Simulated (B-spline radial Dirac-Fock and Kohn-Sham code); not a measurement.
Photoelectron lines of Bh⁴⁺ at 218 eV

System: the Bh⁴⁺ ion in the configuration 1s2 2s2 2p6 3s2 3p6 3d10 4s2 4p6 4d10 4f14 5s2 5p6 5d10 5f14 6s2 6p6 6d3 (predicted ground configuration).

Model: the independent-particle Dirac-Slater model, thresholds from Dirac-Fock. Program: a radial B-spline solver. The asymmetry parameter β is from the dipole term alone. Kinetic energies are from the vacuum level. Open shells are spread statistically over j, without multiplet splitting.

```tsv
subshell	electrons	binding (eV)	kinetic (eV)	σ (kb)	β
5f5/2	6	87.98	130.0	1020	1.02
5f7/2	8	83.98	134.0	?	?
6s	2	151.7	66.26	59.9	-0.73
6p1/2	2	116.1	101.9	140	1.46
6p3/2	4	86.34	131.7	113	-0.42
6d3/2	1.2	48.01	170.0	9.90	1.10
6d5/2	1.8	46.06	171.9	14.5	0.23
```

Q: What are σ and β for 5f7/2?

A: σ = 1050 kb, the largest of all subshells and 44 % of the total, and β = 1.19.

Run: 10 s of CPU time on 1 thread of Neoverse-V2 (shared host), peak memory 0.50 GiB.

Values without a named source are computed, but for edge energies of neutral atoms, which are taken from tables.
